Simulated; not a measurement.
Species: Ge IV. Configuration: [Ar] 3d10 4s1 (the NIST ground configuration).

All-electron calculation, scalar-relativistic Kohn-Sham, PBE, spin-polarised, spherical densities, finite nucleus; open shells are filled with parallel spins first; Fermi nuclear charge, rms radius 4.0742 fm. Program: a radial shooting solver on a logarithmic mesh with Libxc functionals.

Energy parts (Ry):
total: -4193.42945
kinetic: 4269.49374
electron-nucleus: -10034.53601
Hartree: 1728.99308
exchange-correlation: -157.38026

Orbitals (lengths in bohr, moments of r in powers of bohr):
| orbital | occ. | eigenvalue (Ry) | <r^2> | <r> | <r^4> |
|---|---|---|---|---|---|
| 1s up | 1 | -808.1671 | 0.002973 | 0.04700 | 0.00002275 |
| 1s down | 1 | -808.1610 | 0.002973 | 0.04700 | 0.00002275 |
| 2s up | 1 | -103.3254 | 0.05203 | 0.2100 | 0.004692 |
| 2s down | 1 | -103.3229 | 0.05203 | 0.2100 | 0.004692 |
| 2p up | 3 | -90.60986 | 0.04135 | 0.1837 | 0.003441 |
| 2p down | 3 | -90.60673 | 0.04135 | 0.1837 | 0.003441 |
| 3s up | 1 | -14.88566 | 0.4495 | 0.6242 | 0.3259 |
| 3s down | 1 | -14.87669 | 0.4487 | 0.6238 | 0.3241 |
| 3p up | 3 | -10.99998 | 0.4924 | 0.6468 | 0.4206 |
| 3p down | 3 | -10.98873 | 0.4907 | 0.6459 | 0.4164 |
| 3d up | 5 | -4.64570 | 0.6717 | 0.7273 | 1.057 |
| 3d down | 5 | -4.62459 | 0.6598 | 0.7219 | 1.011 |
| 4s up | 1 | -3.02573 | 3.850 | 1.845 | 22.50 |
| 4s down | 0 | -2.90925 | 3.821 | 1.838 | 22.16 |
| 4p up | 0 | -2.25867 | 5.203 | 2.140 | 41.76 |
| 4p down | 0 | -2.13747 | 5.164 | 2.131 | 41.35 |

The highest occupied level is 4s up at -41.167 eV. The density falls to 0.001 e/bohr^3 at r = 3.04 bohr. The spin density at the nucleus is 24.52 e/bohr^3 (1s 0.15, 2s 0.09, 3s -0.18, 4s 24.45). Spin moment in Bohr magnetons: 1. The electron density at the nucleus is 3.208e+04 e/bohr^3 (large components only). Summed over all electrons, <r^2> = 14.71 bohr^2, which gives a Langevin (diamagnetic) susceptibility term of -11.7 x 10^-6 cm^3/mol.

The calculation behind this needed 0.23 s of wall time on one thread (processor not recorded).
